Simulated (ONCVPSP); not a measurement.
**Building the ONCV potential for Pu (Z = 94) (PBE, scalar-relativistic).**

| Item | Value |
| --- | --- |
| Element | Pu (Z = 94) |
| Generator | ONCVPSP 4.0.1 |
| Type | optimised norm-conserving Vanderbilt (ONCV) |
| Functional | PBE |
| Relativity | scalar-relativistic |
| Frozen core | [Rn] |
| Valence charge | 8 |
| Reference configuration | 5f6 7s1 7p1 |
| Partial waves | 7s: rc 2.60 bohr, ncon 4, nbas 7, qcut 2.8 1/bohr, 1 projector; 7p: rc 3.45 bohr, ncon 4, nbas 8, qcut 2.2 1/bohr, 2 projectors, debl 2.3 Ha; d scattering state at 0.37 Ha: rc 2.85 bohr, ncon 4, nbas 7, qcut 4 1/bohr, 1 projector; 5f: rc 1.55 bohr, ncon 4, nbas 9, qcut 12.1 1/bohr, 3 projectors, debl 1.3 Ha |
| Local potential | polynomial inside 1.35 bohr (lpopt 5, dvloc0 2 Ha) |
| Core correction | Teter function, fcfact 5, rcfact 1.4 |

All-electron outer shells of the reference configuration (PBE, scalar-relativistic, ld1.x):

| shell | level (eV) | outermost node (bohr) | outermost maximum (bohr) |
| --- | --- | --- | --- |
| 6p | -23.94 | 0.85 | 1.56 |
| 7s | -4.79 | 1.69 | 3.43 |
| 5f | -3.48 | 0.42 | 0.99 |
| 7p | -1.67 | 2.17 | 5.05 |

Problem. Does this generation succeed?

Solution. No. ONCVPSP 4.0.1 stopped with "optimize: ERROR ps0norm > uunorm, code will stop": the continuity conditions at rc already need more norm inside rc than the all-electron wave has, so norm conservation cannot be met. It happened in the s channel.

Run time: the ONCVPSP run behind this lasted 0.63 s of wall time on one thread (processor not recorded).
